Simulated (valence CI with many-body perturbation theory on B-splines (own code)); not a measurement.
**Pa¹⁹⁺: key properties**

Calculated by valence CI with perturbative core correlation (CI+MBPT): four valence electrons over a frozen Dirac-Fock core [Xe] 4f14, radial functions for each j: 7 s, 7 p, 8 d, 6 f, 4 g, 1 h, with the one-electron correlation potential Σ1, the two-electron term Σ2, the three-electron term Σ3, Breit, model QED; selected CI, second order for the rest, scaled by the run's own slope (own B-spline code, finite nucleus).

No measured spectrum was set against this ion. As an estimate, terms of the open shell hold to 2 to 4 % of their energy, and close levels can change places. Only levels of the ground parity were solved; by the run's estimate the other parity begins above the list, which can be wrong where configurations are misplaced.

Levels are named by their leading jj configuration (3d3/2^4 stands for four electrons in 3d with j = 3/2), which in mixed levels can hold well under half, so a name can repeat and another be missing.

Rates and lifetimes use the calculated energies. Strong lines usually hold to 10 to 20 %, long lifetimes can be off by a factor of two.

Problem. What is the ground level?

Solution. (5d3/2^4) J=0, composition 57 % 5d4 3P + 31 % 5d4 5D + 12 % 5d4 1S.

Problem. How well does LS coupling describe the low levels?

Solution. Among the lowest 20 levels the leading LS term, summed over configurations, holds 47 % on average. For single configurations the figures are 47 % in LS and 93 % in jj coupling. Terms mix most in the J = 4 level at 218200 cm⁻¹, where the leading one holds 28 %.

Problem. What is the ionisation energy?

Solution. 461.48 eV; NIST lists 460 ± 4 eV (theoretical).

Cost: the calculation behind this took 2 min of wall time on one thread of Arm Neoverse N1. The host was shared, so the time is rough.
